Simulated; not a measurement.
C₆H₁₅F₃InP (`CC[P+](CC)(CC)[In-]([F])([F])[F]`) at its PBE0-D4/def2-TZVP geometry, where that method's forces vanish. The species carries charge 0 and has multiplicity 1. In: def2 effective core potential.

```xyz
26

C     0.0095   -1.2439    2.5121
C     0.5355   -0.0169    1.7792
P     0.0931    0.0090    0.0135
C     1.0300   -1.3331   -0.7833
C     0.7174   -1.4855   -2.2660
C     0.7331    1.5721   -0.6659
C    -0.0008    2.7995   -0.1422
In   -2.4471   -0.2364   -0.3509
F    -2.5933   -1.6817   -1.6749
F    -2.9990    1.5310   -1.0103
F    -3.1344   -0.6921    1.4331
H     0.4298   -2.1679    2.1098
H     0.2861   -1.1923    3.5666
H    -1.0798   -1.3009    2.4495
H     0.1137    0.8926    2.2159
H     1.6257    0.0652    1.8514
H     0.7709   -2.2503   -0.2472
H     2.0953   -1.1461   -0.6081
H    -0.3436   -1.6934   -2.4235
H     0.9838   -0.5899   -2.8309
H     1.2909   -2.3157   -2.6820
H     1.8063    1.6152   -0.4495
H     0.6253    1.5031   -1.7518
H     0.4120    3.7007   -0.5992
H    -1.0651    2.7530   -0.3848
H     0.1050    2.9047    0.9394
```

**Question.** What forces (eV/Å) does ωB97M-V/def2-TZVPP give on these atoms? (Best estimate.)

**Answer.** Computed: 
```
C1  -0.081 -0.169  0.118
C2   0.124  0.206 -0.064
P3  -0.136 -0.012 -0.020
C4   0.105 -0.014  0.227
C5  -0.046 -0.037 -0.213
C6   0.166 -0.154 -0.106
C7  -0.108  0.184  0.062
In8  0.061  0.006  0.008
F9   0.009 -0.024 -0.016
F10  0.002  0.028 -0.012
F11 -0.001 -0.003  0.030
H12 -0.025  0.059  0.020
H13 -0.028 -0.013 -0.082
H14  0.078  0.001  0.003
H15  0.029 -0.059 -0.024
H16 -0.073 -0.005  0.001
H17  0.020  0.056 -0.037
H18 -0.070 -0.017 -0.014
H19  0.075  0.017  0.010
H20 -0.017 -0.052  0.039
H21 -0.052  0.067  0.023
H22 -0.071  0.002 -0.017
H23  0.009  0.009  0.069
H24 -0.041 -0.066  0.041
H25  0.075  0.003  0.020
H26 -0.005 -0.012 -0.066
```

Wall times of runs on this molecule (26 atoms): PBE0-D4/def2-TZVPP single point, 2.6 s; B97M-V/def2-TZVPP single point, 3.9 s; wB97M-V/def2-TZVPP single point, 5.5 s; PBE0-D4/def2-TZVP relaxation, 39 s. They ran on one NVIDIA H100 GPU, with 11 threads of AMD EPYC 7R13. The hosts were shared, and the program was a development build.
